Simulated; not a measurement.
A set of 12 reactions (ligand exchange), with CCSD(T)/CBS values in kJ/mol:

| reaction | ΔE |
| --- | --- |
| `C[SiH2]C(C)=S` + `OB(O)O` → `C[SiH2]OB(O)O` + `CC=S` | -96.2 |
| `[CH3][Ge]([F])([F])[F]` + HCl → `[CH3][Ge]([F])([F])[Cl]` + H–F | -7.1 |
| `[NH2][Y]([OH])[OH]` + HCl → `[OH][Y]([OH])[Cl]` + NH₃ | -143.2 |
| `OC(O)(F)N[SiH3]` + `N[SiH3]` → `[SiH3]N[SiH3]` + `NC(O)(O)F` | -13.5 |
| `[CH3][SnH]([F])[SH]` + `CCO` → `CC[O][SnH]([CH3])[F]` + H₂S | 34.9 |
| `[CH3][Al-]1([Cl])[O]C=CC=[O+]1` + CH₃SH → `C[S][Al]([CH3])[Cl]` + `O=C/C=C\O` | 151.3 |
| `[SiH3]B[SiH2]Cl` + `O[CH2][AlH][Cl]` → `[SiH3]O[CH2][AlH][Cl]` + `B[SiH2]Cl` | -105.3 |
| `N#[C][GaH][Cl]` + H–F → `N#[C][GaH][F]` + HCl | 35.8 |
| `[BH2][Al]([CH3])[CH3]` + `[SH][GeH3]` → `B[S][GeH3]` + `[CH3][AlH][CH3]` | -129.1 |
| `[NH2][Y]([OH])[OH]` + `CNC` → `C[N](C)[Y]([OH])[OH]` + NH₃ | 1.8 |
| `[CH3][In]([NH2])[Cl]` + H₂Se → `[CH3][In]([Cl])[SeH]` + NH₃ | -102.8 |
| `C[SiH2][SnH3]` + H₂S → `S[SiH2][SnH3]` + CH₄ | -63.1 |

Calculated with an electronic-structure code (gas phase, PBE0-D4/def2-TZVP geometries, no zero-point term in ΔE). CCSD(T)/CBS is the MP2 limit (def2-TZVPP, def2-QZVPP) plus CCSD(T) − MP2 in def2-TZVPP, frozen cores. This one scheme is used for every species. Functionals use def2-TZVPP. B3LYP here is the variant with VWN-RPA as its local correlation; programs differ in this. def2 core potentials past Kr. For Ga, Ge, In, Se, Sn, Y outer-core shells are correlated without core-valence functions, which leaves a few kJ/mol of doubt a bond. Scalar relativity is left out up to krypton. One conformer a species, not always the lowest.

(1) Give the mean, mean absolute and largest difference (level minus CCSD(T)/CBS, kJ/mol) for: PBE-D4, B3LYP-D4, ωB97X-V, ωB97M-V, B2PLYP, PBE, r2SCAN, MP2/def2-TZVPP, SCS-MP2/def2-TZVPP, CCSD/def2-TZVPP, MP2/def2-QZVPP, HF/CBS(def2), MP2/CBS(def2), CCSD/CBS(def2). (An estimate is asked.)

The largest T1 diagnostic in the set is 0.018, for `O=C/C=C\O` (customary mark 0.02).

CCSD(T)/CBS is a level of theory with its own doubt, and the functionals carry their triple-zeta basis error, so these figures describe this set and don't rank the functionals.

Results:

(1) The program gave:
| level | mean | mean absolute | largest |
| --- | --- | --- | --- |
| PBE-D4 | 1.0 | 7.5 | -23.0 |
| B3LYP-D4 | 0.1 | 2.5 | -6.9 |
| ωB97X-V | 0.9 | 3.1 | -8.9 |
| ωB97M-V | 0.4 | 2.5 | -5.9 |
| B2PLYP | -0.5 | 2.8 | -9.1 |
| PBE | 1.4 | 7.9 | -27.3 |
| r2SCAN | -0.6 | 3.5 | -7.5 |
| MP2/def2-TZVPP | -2.2 | 3.1 | -10.4 |
| SCS-MP2/def2-TZVPP | -1.3 | 3.8 | -11.5 |
| CCSD/def2-TZVPP | 1.2 | 3.5 | 8.5 |
| MP2/def2-QZVPP | -2.4 | 3.1 | -9.9 |
| HF/CBS(def2) | 0.4 | 13.7 | 37.3 |
| MP2/CBS(def2) | -2.6 | 4.2 | -10.1 |
| CCSD/CBS(def2) | 0.8 | 2.2 | 6.3 |

Wall-clock times of runs on species here (2 to 15 atoms): PBE-D4/def2-TZVPP single point (41 runs), 0.2 to 6.5 s each on 2 to 4 threads, plus one NVIDIA H100 GPU for 4 of the runs; B97M-V/def2-TZVPP single point (36 runs), 0.45 to 15 s each on 2 to 4 threads, plus one NVIDIA H100 GPU for 2 of the runs; MP2/def2-QZVPP single point (30 runs), 4.7 to 55 s each on 2 to 4 threads, plus one NVIDIA H100 GPU for 4 of the runs; PBE0-D4/def2-TZVP vibrational analysis (36 runs), 1.2 s to 5.2 min each on 2 to 4 threads, plus one NVIDIA H100 GPU for 2 of the runs. They ran on various AMD EPYC, Arm Neoverse and Intel Xeon processors (where recorded). Some hosts and some GPUs were shared with other jobs. The program was a development build.
